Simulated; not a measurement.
Species: Pu73+. Configuration: [Ar] 3d3.

Method: scalar-relativistic Kohn-Sham, BLYP, spin-polarised, spherical densities, finite nucleus; open shells are filled with parallel spins first (spin-orbit coupling, left out, can overturn this in heavy ions); Fermi nuclear charge, rms radius 5.8948 fm; computed with a radial shooting solver on a logarithmic mesh with Libxc functionals.

Energy parts (hartree):
part                       energy
total                 -23417.5544
kinetic                28728.5141
electron-nucleus      -54346.2769
Hartree                 2469.5408
exchange-correlation    -269.3323

Orbitals (lengths in bohr, moments of r in powers of bohr; <r^-3> diverges for s and p1/2; r(max) is where P^2 peaks; r(90%) holds 90 % of the orbital's charge):
orbital  occ.  eigenvalue (hartree)      <r>  r(90%)  <r^-3>    r(max)
1s up       1             -4709.585  0.01322  0.0245       -  0.007817
1s down     1             -4709.574  0.01322  0.0245       -  0.007817
2s up       1             -1060.986  0.05520  0.0862       -   0.04662
2s down     1             -1060.253  0.05517  0.0862       -   0.04660
2p up       3             -913.4081  0.05161  0.0843   52730   0.04001
2p down     3             -912.7734  0.05157  0.0843   52810   0.03999
3s up       1             -407.3283   0.1369   0.200       -    0.1288
3s down     1             -406.3750   0.1370   0.200       -    0.1289
3p up       3             -365.3448   0.1393   0.207   14580    0.1307
3p down     3             -364.4213   0.1395   0.207   14530    0.1308
3d up       3             -335.2108   0.1249   0.191    1627    0.1053
3d down     0             -334.0482   0.1250   0.191    1624    0.1054

The highest occupied level is 3d up at -9121.6 eV. The density falls to 0.001 e/bohr^3 at r = 0.47 bohr.

Run time: the run behind this needed 0.13 s (wall time) on one thread (processor not recorded).
